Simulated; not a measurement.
The numbers below are computed, except where a source is named.
The californium ion Cf94+, 4 electrons, occupied as [He] 2s2. Code: a radial shooting solver on a logarithmic mesh with Libxc functionals. Model: Dirac Kohn-Sham, LB94 model potential, spin-unpolarised, spherical densities, finite nucleus; Fermi nuclear charge, rms radius 5.84 fm (estimated from 0.836 A^(1/3) + 0.57 fm).

Normalised radial functions P(r) = r R(r) (large component), r in bohr:

```
   r/bohr * 1s1/2, o 2p1/2, + 2p3/2 (the largest magnitude, 7.25, reaches the edge; | marks zero, & curves that meet)
0.0008982 + o                     *
  0.00108 + o                       *
 0.001298 +  o                         *
  0.00156 +  o                             *
 0.001875 |+  o                               *
 0.002254 |+   o                                 *
 0.002731 |+   o                                     *
 0.003283 | +    o                                      *
 0.003946 | +     o                                         *
 0.004743 |  +     o                                          *
 0.005701 |   +      o                                          *
 0.006853 |     +      o                                         *
 0.008303 |       +       o                                      *
 0.009981 |         +        o                                 *
    0.012 |            +        o                          *
  0.01442 |                +        o                 *
  0.01733 |                   +        o        *
  0.02083 |                       +      *o
  0.02525 |                      *    +     o
  0.03035 |               *              +   o
  0.03648 |         *                      +o
  0.04384 |     *                        o+
   0.0527 |  *                      o   +
  0.06386 |*                  o    +
  0.07676 *             o    +
  0.09226 *        o   +
   0.1109 *   o  +
   0.1333 * o +
   0.1602 *&
```

1s1/2: eigenvalue -149663 eV, 0 radial nodes, <r> = 0.0123 bohr, 90 % of the charge inside 0.0230 bohr. 2p1/2 (empty): eigenvalue -37774 eV, 0 radial nodes, <r> = 0.0392 bohr, 90 % of the charge inside 0.0667 bohr. 2p3/2 (empty): eigenvalue -31929 eV, 0 radial nodes, <r> = 0.0495 bohr, 90 % of the charge inside 0.0800 bohr.

The run behind this took 0.04 s on one thread (processor not recorded).
